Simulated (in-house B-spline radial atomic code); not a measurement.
Ionisation energies with and without relativity, with size and susceptibility from the Dirac run. Dirac energy differences include first-order Breit, QED and recoil terms. NIST's values go from ground level to ground level; the uncertainty of those that are theory runs from under 0.1 % in few-electron ions to several per cent in heavy many-electron ones. Computed with a B-spline radial code for spherical atoms: non-relativistic Hartree-Fock and Dirac-Hartree-Fock, averages of the configuration (point nuclei without relativity, finite nuclei with it).

```csv
ion,configuration,configuration after,ionisation non-relativistic (eV),ionisation Dirac Breit and QED (eV),tabulated value (eV),radius at density 0.001 (bohr),diamagnetic susceptibility (10⁻⁶ cm³/mol)
Cr2+,[Ar] 3d4,[Ar] 3d3,28.94,28.75,30.959,3.058,-12.988
Ni2+,[Ar] 3d8,[Ar] 3d7,34.78,34.50,35.187,2.875,-12.151
Zn2+,[Ar] 3d10,[Ar] 3d9,37.48,37.15,39.7233,2.785,-11.669
Br2+,[Ar] 3d10 4s2 4p3,[Ar] 3d10 4s2 4p2,?,?,?,?,?
Cd2+,[Kr] 4d10,[Kr] 4d9,36.69,36.10,37.468,3.186,-23.077
Os2+,[Xe] 4f14 5d6,[Xe] 4f14 5d5,28.25,27.20,25,3.631,-33.394
Hg2+,[Xe] 4f14 5d10,[Xe] 4f14 5d9,35.02,33.74,34.49,3.408,-32.877
Po2+,[Xe] 4f14 5d10 6s2 6p2,[Xe] 4f14 5d10 6s2 6p1,24.52,25.07,27.3,4.05,-41.819
Es2+,[Rn] 5f11,[Rn] 5f10,?,?,?,?,?
Fm2+,[Rn] 5f12,[Rn] 5f11,?,?,?,?,?
Db2+,[Rn] 5f14 6d2 7s1,[Rn] 5f14 6d2,18.62,22.94,23.1,4.152,-47.849
```

**Question.** Fill in the row of Br2+.

**Answer.** ionisation non-relativistic (eV): 33.05; ionisation Dirac Breit and QED (eV): 33.10; tabulated value (eV): 34.871; radius at density 0.001 (bohr): 3.556; diamagnetic susceptibility (10⁻⁶ cm³/mol): -19.997.

**Question.** Fill in the row of Es2+.

**Answer.** ionisation non-relativistic (eV): 31.01; ionisation Dirac Breit and QED (eV): 22.60; tabulated value (eV): 22.7; radius at density 0.001 (bohr): 3.516; diamagnetic susceptibility (10⁻⁶ cm³/mol): -41.835.

**Question.** Fill in the row of Fm2+.

**Answer.** ionisation non-relativistic (eV): 32.21; ionisation Dirac Breit and QED (eV): 23.38; tabulated value (eV): 23.2; radius at density 0.001 (bohr): 3.479; diamagnetic susceptibility (10⁻⁶ cm³/mol): -41.255.

Timing: 44 timed runs behind this needed 0.04 to 2.4 s of wall time each (median 0.65 s), on one thread (processor not recorded).
